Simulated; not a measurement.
Reactions of BGeH7Si (`B[SiH2][GeH3]`).

Isolated molecules relaxed with PBE0-D4/def2-TZVP; ΔE leaves out vibrations. CCSD(T)/CBS is the MP2 limit (def2-TZVPP, def2-QZVPP) plus CCSD(T) − MP2 in def2-TZVPP, frozen cores. This one scheme is used for every species. Functionals use def2-TZVPP. For Ge outer-core shells are correlated without core-valence functions, which leaves a few kJ/mol of doubt a bond. Scalar relativity is left out up to krypton. Each species was taken in one conformer, which may not be the lowest. Close contacts that the SMILES don't draw, and that count in the energies: O···B 1.66 Å in `BC(C)(C)O`.

| reaction | r2SCAN-D4 (eV) |
| --- | --- |
| `B[SiH2][GeH3]` + `OBCO` → `B[SiH2]BO` + `O[CH2][GeH3]` | 0.86 |
| `B[SiH2][GeH3]` + `Cl[SiH]1N[SiH2]1` → `BN1[SiH2][SiH]1Cl` + `[SiH3][GeH3]` | -1.31 |
| `B[SiH2][GeH3]` + `BNC` → `BN(B)C` + `[SiH3][GeH3]` | -1.08 |
| `B[SiH2][GeH3]` + `BC(C)(C)O` → `BC(B)(C)O` + `C[SiH2][GeH3]` | -0.35 |
| `B[SiH2][GeH3]` + `C#CCBCC` → `BCBCC#C` + `C[SiH2][GeH3]` | -1.07 |
| `B[SiH2][GeH3]` + `O[CH2][GeH3]` → `BO[CH2][GeH3]` + `[SiH3][GeH3]` | -1.70 |
| `B[SiH2][GeH3]` + `CNC` → `BN(C)C` + `[SiH3][GeH3]` | -1.81 |
| `B[SiH2][GeH3]` + `BO` → `BO[SiH2][GeH3]` + BH₃ | -0.76 |
| `B[SiH2][GeH3]` + `C#CO[SiH2]F` → `B[SiH2]O[SiH2]F` + `C#[C][GeH3]` | -1.81 |
| `B[SiH2][GeH3]` + `NC=O` → `B[SiH]([GeH3])C=O` + NH₃ | 0.67 |

Question: Give the CCSD(T)/CBS values in the same order. (Best estimate.)

Answer: Computed: 0.81, -1.34, -1.16, -0.31, -0.81, -1.71, -1.84, -0.87, -2.07, 0.54 eV.

Largest T1 diagnostic: 0.016, for `B[SiH2]BO`.

Wall-clock times of runs on species here (4 to 15 atoms): PBE0-D4/def2-TZVPP single point (26 runs), 0.3 to 16 s each; MP2/def2-QZVPP single point (21 runs), 4.6 to 96 s each; PBE0-D4/def2-TZVP relaxation (26 runs), 1.9 s to 3.4 min each; PBE0-D4/def2-TZVP vibrational analysis (21 runs), 3.5 s to 5 min each. They ran on 2 to 4 threads of various AMD EPYC, Arm Neoverse and Intel Xeon processors (where recorded). Some hosts were shared with other jobs. The program was a development build.
